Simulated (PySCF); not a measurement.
Isomers of C6H12Si, mass 112.071 u with the commonest isotopes. Method used: PBE0/def2-SVPD in PySCF (dipole) on a GFN2-xTB geometry, gas phase. One conformer each, none proved a minimum here; rigid rotors.

Question: Order these by out-of-plane moment Σ m c² = (Ia + Ib − Ic)/2, smallest first.
A. `[CH3:1][CH2:2][CH2:3][C:4]#[C:5][CH2:6][SiH3:7]` with C1–C2–C3–C4 64°
B. `C[Si]1(C)CC=CC1`
C. 1-(trimethylsilyl)propyne, `CC#C[Si](C)(C)C`
D. `[CH2:1]1[CH2:2][CH:3]1[CH:4]1[CH2:5][SiH2:6][CH2:7]1` with C2–C3–C4–C5 88°, C1–C2–C3–C4 110°, C3–C4–C5–Si6 133°, C4–C5–Si6–C7 -9°, C5–Si6–C7–C4 9°

Answer: A (15.78 u·Å²), D (17.33 u·Å²), B (80.15 u·Å²), C (84.39 u·Å²).

Question: Order these by rotational constant B, smallest first.
A. 1-(trimethylsilyl)propyne, `CC#C[Si](C)(C)C`
B. `[CH3:1][CH2:2][CH2:3][C:4]#[C:5][CH2:6][SiH3:7]` with C1–C2–C3–C4 64°
C. `[CH2:1]1[CH2:2][CH:3]1[CH:4]1[CH2:5][SiH2:6][CH2:7]1` with C2–C3–C4–C5 88°, C1–C2–C3–C4 110°, C3–C4–C5–Si6 133°, C4–C5–Si6–C7 -9°, C5–Si6–C7–C4 9°
D. `C[Si]1(C)CC=CC1`

Answer: B (926.9 MHz), A (1034 MHz), C (1182 MHz), D (1621 MHz).

Question: Order these by radius of gyration √(Σ m r²/M), largest first.
A. `C[Si]1(C)CC=CC1`
B. `[CH3:1][CH2:2][CH2:3][C:4]#[C:5][CH2:6][SiH3:7]` with C1–C2–C3–C4 64°
C. `CC#C[Si](C)(C)C` (1-(trimethylsilyl)propyne)
D. `[CH2:1]1[CH2:2][CH:3]1[CH:4]1[CH2:5][SiH2:6][CH2:7]1` with C2–C3–C4–C5 88°, C1–C2–C3–C4 110°, C3–C4–C5–Si6 133°, C4–C5–Si6–C7 -9°, C5–Si6–C7–C4 9°

Answer: B (2.438 Å), C (2.262 Å), D (2.100 Å), A (1.880 Å).

```json
{"SMILES": "C1CC1C1C[SiH2]C1", "point group": "Cs", "Ia (u·Å²)": "83.93", "Ib (u·Å²)": "427.52", "Ic (u·Å²)": "476.79", "κ": "-0.95", "μa (D)": "0.33", "μb (D)": "0.00", "μc (D)": "0.02"}
{"SMILES": "C[Si]1(C)CC=CC1", "point group": "C2v", "Ia (u·Å²)": "164.66", "Ib (u·Å²)": "311.69", "Ic (u·Å²)": "316.05", "κ": "-0.97", "μa (D)": "0.58", "μb (D)": "0.00", "μc (D)": "0.00"}
{"SMILES": "CCCC#CC[SiH3]", "point group": "C1", "Ia (u·Å²)": "136.48", "Ib (u·Å²)": "545.24", "Ic (u·Å²)": "650.15", "κ": "-0.90", "μa (D)": "0.14", "μb (D)": "0.20", "μc (D)": "0.07"}
{"SMILES": "CC#C[Si](C)(C)C", "point group": "C3", "Ia (u·Å²)": "168.87", "Ib (u·Å²)": "488.75", "Ic (u·Å²)": "488.84", "κ": "-1.00", "μa (D)": "0.71", "μb (D)": "0.00", "μc (D)": "0.01"}
```

Run times: 4 timed runs behind this (TDDFT PBE0/def2-SVPD; inputs of 19 atoms) took 35 s to 2.5 min of wall time each, on one thread of various Arm Neoverse and Intel Xeon processors. The hosts were shared, so the times are rough.
